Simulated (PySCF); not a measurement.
C9H10FP.
Z-matrix (Å and degrees, GFN2-xTB geometry), rows numbered from 1:
```
F 
C   1  1.3535
C   2  1.3793  1  119.09
C   3  1.3852  2  118.55  1   178.83
C   4  1.3847  3  119.93  2    -0.39
C   5  1.3842  4  120.49  3     0.43
C   6  1.3904  5  120.84  4     1.11
P   7  1.8364  2  117.58  1    -4.54
C   8  1.8814  7   98.51  2    68.72
C   9  1.5332  8   91.81  7    82.58
C  10  1.5326  9   96.37  8    18.55
H   3  1.0787  2  119.76  1    -0.49
H   4  1.0792  3  119.72  2  -179.69
H   5  1.0799  4  119.86  3  -179.21
H   6  1.0801  5  119.58  4  -178.58
H   9  1.0906  8  109.11  7  -163.03
H   9  1.0874  8  117.15  7   -38.93
H  10  1.0915  9  114.98  8   139.92
H  10  1.0906  9  110.86  8   -96.66
H  11  1.0909  8  108.75  7   165.32
H  11  1.0876  8  118.08  7    41.00
```

IAO charges (e) from the PBE0/pcSseg-1 density (PySCF), one withheld:

```json
{"atom": "F1", "bonded to": "C2", "charge": "-0.2731"}
{"atom": "C2", "bonded to": "F1 C3 C7", "charge": "+0.2867"}
{"atom": "C3", "bonded to": "C2 C4 H12", "charge": "-0.1893"}
{"atom": "C4", "bonded to": "C3 C5 H13", "charge": "-0.1467"}
{"atom": "C5", "bonded to": "C4 C6 H14", "charge": "-0.1609"}
{"atom": "C6", "bonded to": "C5 C7 H15", "charge": "-0.1446"}
{"atom": "C7", "bonded to": "C6 P8 C2", "charge": "-0.2333"}
{"atom": "P8", "bonded to": "C7 C9 C11", "charge": "+0.4848"}
{"atom": "C9", "bonded to": "P8 C10 H16 H17", "charge": "?"}
{"atom": "C10", "bonded to": "C9 C11 H18 H19", "charge": "-0.2572"}
{"atom": "C11", "bonded to": "C10 P8 H20 H21", "charge": "-0.4316"}
{"atom": "H12", "bonded to": "C3", "charge": "+0.1695"}
{"atom": "H13", "bonded to": "C4", "charge": "+0.1589"}
{"atom": "H14", "bonded to": "C5", "charge": "+0.1555"}
{"atom": "H15", "bonded to": "C6", "charge": "+0.1498"}
{"atom": "H16", "bonded to": "C9", "charge": "+0.1468"}
{"atom": "H17", "bonded to": "C9", "charge": "+0.1499"}
{"atom": "H18", "bonded to": "C10", "charge": "+0.1331"}
{"atom": "H19", "bonded to": "C10", "charge": "+0.1430"}
{"atom": "H20", "bonded to": "C11", "charge": "+0.1490"}
{"atom": "H21", "bonded to": "C11", "charge": "+0.1370"}
```

Problem. What is the charge on C9?

Solution. The charges add up to the total charge, 0. The others sum to +0.4273, which leaves -0.4273 e for C9 (sp3 carbon bound to phosphorus); the computed value is -0.4271, the difference coming from rounding.

Problem. Add each hydrogen's charge to the atom that carries it.

Solution. C3 -0.0198, C4 +0.0122, C5 -0.0054, C6 +0.0052, C9 -0.1304, C10 +0.0189, C11 -0.1456. Atoms without hydrogen keep their charges.

Problem. Across which bond do the charges differ most?

Solution. P8–C11: +0.4848 on P8 against -0.4316 on C11, a difference of 0.9164 e. The lower charge is on the more electronegative element of the two (Pauling values: C 2.55, P 2.19).

Problem. Take the bonds between elements whose Pauling electronegativities differ by more than 0.25. In how many does the more electronegative atom carry the lower charge?

Solution. In 14 of 14.

Problem. How much positive and how much negative charge does this set hold in all?

Solution. +2.2640 e on 12 atoms and -2.2638 e on 9.

The IAO scheme counts the electrons in orthogonalised intrinsic atomic orbitals, a minimal basis polarised so that it spans the occupied orbitals exactly. The structure is a single GFN2-xTB conformer in the gas phase; no vibrational or solvent corrections.

Cost: the PBE0/pcSseg-1 NMR shielding run behind this (21 atoms in its input) took 47 s of wall time on one thread of Intel Xeon 6975P-C, with a peak memory of 1.1 GiB. The host was shared with other jobs, which can slow a run.
